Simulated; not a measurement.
Reactions of C2H6ClFSi, SMILES `C[SiH2]C(F)Cl`.

Gas-phase electronic energies from the program, PBE0-D4/def2-TZVP geometries. CCSD(T)/CBS is the MP2 limit (def2-TZVPP, def2-QZVPP) plus CCSD(T) − MP2 in def2-TZVPP, frozen cores. This one scheme is used for every species. DFT in def2-TZVPP. B3LYP here is the variant with VWN-RPA as its local correlation; programs differ in this. One conformer a species, not always the lowest.

```json
{"reaction": "`C[SiH2]C(F)Cl` + `[AlH2][B]([SiH3])[SiH3]` → `C[SiH2][B]([AlH2])[SiH3]` + `FC([SiH3])Cl`", "HF/CBS(def2) (kJ/mol)": "10", "PBE-D4 (kJ/mol)": "10", "B3LYP-D4 (kJ/mol)": "10"}
{"reaction": "`C[SiH2]C(F)Cl` + `CBCF` → `F[SiH2]C(F)Cl` + `CBCC`", "HF/CBS(def2) (kJ/mol)": "-176", "PBE-D4 (kJ/mol)": "-153", "B3LYP-D4 (kJ/mol)": "-162"}
{"reaction": "`C[SiH2]C(F)Cl` + `BN[SiH](C)C` → `BN([SiH2]C)[SiH](C)C` + `FCCl`", "HF/CBS(def2) (kJ/mol)": "-68", "PBE-D4 (kJ/mol)": "-53", "B3LYP-D4 (kJ/mol)": "-62"}
{"reaction": "`C[SiH2]C(F)Cl` + `N[SiH](F)S` → `CS[SiH](N)F` + `FC([SiH3])Cl`", "HF/CBS(def2) (kJ/mol)": "58", "PBE-D4 (kJ/mol)": "60", "B3LYP-D4 (kJ/mol)": "60"}
{"reaction": "`C[SiH2]C(F)Cl` + `S[SiH](Cl)Cl` → `C[SiH2]S[SiH](Cl)Cl` + `FCCl`", "HF/CBS(def2) (kJ/mol)": "-84", "PBE-D4 (kJ/mol)": "-87", "B3LYP-D4 (kJ/mol)": "-87"}
{"reaction": "`C[SiH2]C(F)Cl` + `C=CS` → `C=CS[SiH2]C` + `FCCl`", "HF/CBS(def2) (kJ/mol)": "-80", "PBE-D4 (kJ/mol)": "-72", "B3LYP-D4 (kJ/mol)": "-72"}
{"reaction": "`C[SiH2]C(F)Cl` + H₂O → `OC(F)Cl` + `C[SiH3]`", "HF/CBS(def2) (kJ/mol)": "-2", "PBE-D4 (kJ/mol)": "14", "B3LYP-D4 (kJ/mol)": "15"}
```

(1) Give the CCSD(T)/CBS values in the same order. (An estimate is asked.)

Largest T1 diagnostic: 0.015, for `[AlH2][B]([SiH3])[SiH3]`.

Results:

(1) The program gave: 10, -173, -64, 62, -87, -74, 25 kJ/mol.

Wall-clock times of runs on species here (3 to 21 atoms): PBE-D4/def2-TZVPP single point (19 runs), 0.25 to 9.5 s each on 2 to 4 threads, plus one NVIDIA H100 GPU for 2 of the runs; PBE0-D4/def2-TZVP vibrational analysis (13 runs), 0.8 s to 3.4 min each on 2 to 4 threads. They ran on various AMD EPYC, Arm Neoverse and Intel Xeon processors (where recorded). Some hosts and some GPUs were shared with other jobs. The program was a development build.
